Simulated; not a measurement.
Md, 101 electrons, occupied as [Rn] 5f13 7s2 (the NIST ground configuration). All-electron calculation, Dirac Kohn-Sham, PBE, spin-unpolarised, spherical densities, point nucleus; open shells are shared between the two j in proportion to 2j + 1. Program: a radial shooting solver on a logarithmic mesh with Libxc functionals.

Normalised radial functions P(r) = r R(r) (large component), r in bohr:

```
   r/bohr * 5d5/2, o 6p3/2 (the largest magnitude, 1.36, reaches the edge; | marks zero, & curves that meet)
0.0004964                             &
0.0005825                             &
0.0006835                             &
0.0008021                             &
0.0009413                             &
 0.001114                             &
 0.001307                             &
 0.001533                             &
   0.0018                             &
 0.002112                             &
 0.002478                             &
 0.002908                             &
 0.003413                             &
 0.004005                             &
 0.004738                             &
  0.00556                             *o
 0.006524                             *o
 0.007656                             *o
 0.008985                             *o
  0.01054                             * o
  0.01237                             * o
  0.01452                             |*o
  0.01704                             |* o
  0.02016                             | *o
  0.02365                             | *o
  0.02776                             |  &
  0.03257                             |  o*
  0.03823                             |  o  *
  0.04486                             | o    *
  0.05264                             o        *
  0.06178                            o|         *
   0.0725                          o  |          *
  0.08576                         o   |          *
   0.1006                        o    |        *
   0.1181                         o   |     *
   0.1386                           o *
   0.1626                       *     |o
   0.1909                  *          |   o
    0.224              *              |     o
   0.2628              *              |     o
   0.3084                   *         |  o
   0.3649                            &|
   0.4282                       o     |        *
   0.5025                    o        |                  *
   0.5897                     o       |                        *
    0.692                         o   |                          *
    0.812                             | o                     *
   0.9529                             |        o         *
    1.118                             |            *o
    1.312                             |       *        o
    1.552                             |   *             o
    1.822                             | *             o
    2.138                             |*          o
    2.509                             *        o
    2.944                             *     o
    3.455                             *  o
    4.054                             * o
    4.758                             *o
    5.583                             &
    6.605                             &
    7.751                             &
    9.096                             &
    10.67                             &
    12.53                             &
```

5d5/2: eigenvalue -134.67 eV, 2 radial nodes at r = 0.140, 0.374 bohr, <r> = 0.742 bohr, 90 % of the charge inside 1.08 bohr. 6p3/2: eigenvalue -21.907 eV, 4 radial nodes at r = 0.0554, 0.155, 0.350, 0.776 bohr, <r> = 1.68 bohr, 90 % of the charge inside 2.46 bohr.

Run time: the run behind this needed 0.22 s on one thread of Arm Neoverse V2. The host was shared with other jobs.
